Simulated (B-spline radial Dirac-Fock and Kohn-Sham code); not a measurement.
**How the binding energies of Pa⁴⁶⁺ add up**

System: protactinium as Pa⁴⁶⁺, configuration 1s2 2s2 2p6 3s2 3p6 3d10 4s2 4p6 4d9; nuclear rms radius 5.6995 fm (A = 231).

The run's input, task.json:

```json
{"items": [{
  "Z": 91,
  "q": 46,
  "cfg": [[1, 0, 2], [2, 0, 2], [2, 1, 6], [3, 0, 2], [3, 1, 6], [3, 2, 10], [4, 0, 2], [4, 1, 6], [4, 2, 9]],
  "A": 231,
  "rrms": 5.6995,
  "do": ["binding"]
}]}
```

Command: `python xray_run.py task.json out`

Method: multi-electron Dirac-Fock with separately optimised hole states, Breit and Lamb-shift corrections added in first order. Computed with a B-spline atomic structure program. Electron correlation is not included. Energies are counted from the vacuum level. Subshells whose hole state is unreliable or did not converge are left out.

All terms are in eV, carry their sign (relaxation lowers the binding energy) and add up to the binding energy; ⟨r⟩ is the mean radius of the orbital in the initial state.

```
  subshell  −ε (Koopmans)  relaxation    Breit      QED  binding energy  ⟨r⟩ (bohr)
    K (1s)       115545.1      -72.99  -463.29  -246.26        114762.6       0.014
   L1 (2s)        23414.9      -32.10   -58.34   -40.44         23284.0       0.057
L2 (2p1/2)        22618.9      -37.70   -95.64    -2.95         22482.6       0.047
L3 (2p3/2)        18990.0      -32.01   -52.24    -5.21         18900.5       0.057
   M1 (3s)         7531.8       -9.78   -12.32    -9.69          7500.0       0.148
M2 (3p1/2)         7175.5      -10.94   -20.13    -1.01          7143.4       0.140
M3 (3p3/2)         6317.7       -9.01   -10.60    -1.44          6296.6       0.157
M4 (3d3/2)         5761.0      -11.40    -9.01     0.66          5741.2       0.136
   N1 (4s)         3293.6       -1.72    -3.75    -2.99          3285.1       0.306
N2 (4p1/2)         3130.5       -1.87    -5.99    -0.29          3122.3       0.302
N3 (4p3/2)         2864.2       -1.50    -3.06    -0.45          2859.1       0.329
 N4,5 (4d)         2577.4       -1.63    -1.96     0.11          2573.9       0.325
```

For the deepest level, K (1s), the Breit terms make up -0.404 % of the binding energy, QED -0.215 % and orbital relaxation -0.064 %.

Spin-orbit splittings: 2p 3582.1 eV, 3p 846.8 eV, 4p 263.2 eV.

Going to the tabulated ground configuration of the next ion removes an electron from N4,5 (4d), computed at 2573.9 eV. NIST lists 2550 ± 4 eV as the ionisation energy of this species (theoretical), -23.91 eV from the computed value. Where a p, d or f shell is open in either ion the computed value averages over both j values and all terms, while the table refers to the lowest levels; that difference holds spin-orbit splitting (largest in heavy or highly charged ions), term energies where several electrons share open shells, and correlation, and it can reach 10 % or more.
